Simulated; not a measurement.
Reactions of `[OH][GeH3]`.

Computed with an electronic-structure code on PBE0-D4/def2-TZVP structures; ΔE is electronic, products minus reactants. CBS: MP2 limit from def2 TZ/QZ plus the TZ coupled-cluster correction, frozen cores. This one scheme is used for every species. Functionals use def2-TZVPP. Open shells (•) are unrestricted, without spin–orbit coupling. For Ge outer-core shells are correlated without core-valence functions, which leaves a few kJ/mol of doubt a bond. Scalar relativity is left out up to krypton. Each species was taken in one conformer, which may not be the lowest.

```csv
reaction,PBE0-D4 (kcal/mol),r2SCAN-D4 (kcal/mol),PBE-D4 (kcal/mol)
`[OH][GeH3]` + `F[C](F)F`• → `[O][GeH3]`• + trifluoromethane,10.0,10.6,11.5
`[OH][GeH3]` + `N=C=S` → `S=C=[N][GeH3]` + H₂O,-7.2,-5.5,-5.4
`[OH][GeH3]` + `CB[SiH2]SC` → `C[BH][GeH3]` + `CS[SiH2]O`,-20.3,-21.2,-19.7
`[OH][GeH3]` → H₂ + `[OH][GeH]`,29.8,29.4,24.9
```

Give the CCSD(T)/CBS values in the same order. (An estimate is asked.)

The program gave: 10.5, -8.4, -21.8, 27.7 kcal/mol.

Largest T1 diagnostic: 0.019, for `N=C=S`.

Wall-clock times of runs on species here (2 to 14 atoms): PBE-D4/def2-TZVPP single point (12 runs), 0.1 to 9 s each; PBE0-D4/def2-TZVP vibrational analysis (12 runs), 0.15 s to 4.3 min each. They ran on 2 to 4 threads of various AMD EPYC, Arm Neoverse and Intel Xeon processors (where recorded). Some hosts were shared, and the program was a development build.
